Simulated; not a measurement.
Reaction (ligand exchange at a B–C bond): `B/C(O)=C/C` + `N=C([SiH3])S` → `BSC(=N)[SiH3]` + `C/C=C/O`

Gas-phase electronic energies from the program, PBE0-D4/def2-TZVP geometries. CCSD(T)/CBS is the MP2 limit (def2-TZVPP, def2-QZVPP) plus CCSD(T) − MP2 in def2-TZVPP, frozen cores. Double bonds are as drawn, so ΔE can hold a change between cis and trans. DFT in def2-TZVPP. B3LYP here is the variant with VWN-RPA as its local correlation; programs differ in this. Each species was taken in one conformer, which may not be the lowest.

`B/C(O)=C/C`:

Cartesian coordinates in Å:
```
B 0.963 -1.605 0.813
C 0.566 -0.260 0.217
O 1.479 0.745 0.025
C -0.718 -0.034 -0.137
C -1.246 1.219 -0.725
H 0.135 -2.451 0.962
H 2.102 -1.816 1.132
H 2.335 0.428 0.323
H -1.409 -0.853 0.030
H -0.464 1.966 -0.851
H -1.709 1.023 -1.698
H -2.035 1.639 -0.090
```

`N=C([SiH3])S`:

Z-matrix (Å, degrees):
```
Si
C 1 1.894
H 1 1.479 2 109.4
H 1 1.487 2 108.5 3 -121.4
H 1 1.486 2 108.3 3 121.3
S 2 1.778 1 118.2 3 169.3
N 2 1.266 1 118.6 3 -12.8
H 6 1.343 2 97.5 1 -6.8
H 7 1.023 2 113.7 1 -178.7
```

`BSC(=N)[SiH3]`:

```xyz
11

B    -0.467   -0.894    1.860
S     0.958   -1.198    0.875
C     0.822   -0.161   -0.589
N     1.728   -0.187   -1.471
Si   -0.651    1.004   -0.892
H    -0.533   -1.508    2.878
H    -1.309   -0.121    1.526
H     2.490   -0.833   -1.247
H    -0.740    2.007    0.199
H    -0.387    1.667   -2.188
H    -1.912    0.225   -0.951
```

`C/C=C/O`:

```xyz
10

C     0.252   -1.216    0.710
C     0.241    0.196    0.230
C    -0.486    0.617   -0.798
O    -0.547    1.878   -1.290
H    -0.076   -1.290    1.752
H    -0.411   -1.841    0.108
H     1.255   -1.651    0.661
H     0.868    0.913    0.760
H    -1.129   -0.051   -1.362
H     0.031    2.446   -0.772
```

```
             level  ΔE (kcal/mol)  difference from CCSD(T)/CBS
            PBE-D4          -13.5                          0.7
         r2SCAN-D4          -13.3                          0.9
           PBE0-D4          -14.0                          0.2
          B3LYP-D4          -12.9                          1.3
           ωB97X-V          -14.0                          0.2
           ωB97M-V          -13.9                          0.3
            B2PLYP          -13.4                          0.8
               PBE          -13.2                          1.0
            r2SCAN          -13.2                          1.0
              PBE0          -13.8                          0.4
             B3LYP          -12.5                          1.7
     HF/def2-TZVPP          -13.0                          1.2
    MP2/def2-TZVPP          -14.7                         -0.5
SCS-MP2/def2-TZVPP          -14.3                         -0.1
   CCSD/def2-TZVPP          -14.3                         -0.1
CCSD(T)/def2-TZVPP          -14.5                         -0.3
     HF/def2-QZVPP          -12.8                          1.4
    MP2/def2-QZVPP          -14.5                         -0.3
SCS-MP2/def2-QZVPP          -14.1                          0.1
      HF/CBS(def2)          -12.7                          1.5
     MP2/CBS(def2)          -14.4                         -0.2
    CCSD/CBS(def2)          -14.0                          0.2
       CCSD(T)/CBS          -14.2                            0
```

Largest T1 diagnostic among the species: 0.015.

In def2-TZVPP, CCSD(T) changes the Hartree–Fock value by −1.5 kcal/mol (the triples alone add −0.2 kcal/mol) and MP2 changes it by −1.7 kcal/mol.

CCSD(T)/CBS has its own doubt, a few kJ/mol and more with outer-core shells, so smaller differences from it don't rank the levels.

Wall-clock times of runs on species here (9 to 12 atoms): PBE-D4/def2-TZVPP single point (4 runs), 1.9 to 2.8 s each on 2 to 4 threads; B3LYP-D4/def2-TZVPP single point (4 runs), 2.8 to 5.5 s each on 2 to 4 threads; wB97X-V/def2-TZVPP single point (4 runs), 4.7 to 7.5 s each on 2 to 4 threads; wB97M-V/def2-TZVPP single point (4 runs), 6.5 to 11 s each on 2 to 4 threads; CCSD(T)/def2-TZVPP single point (4 runs), 48 s to 2.7 min each on 2 to 4 threads; PBE0-D4/def2-TZVP vibrational analysis (2 runs), 83 s to 2.1 min each on 2 threads. They ran on various AMD EPYC, Arm Neoverse and Intel Xeon processors. The hosts were shared, and the program was a development build.
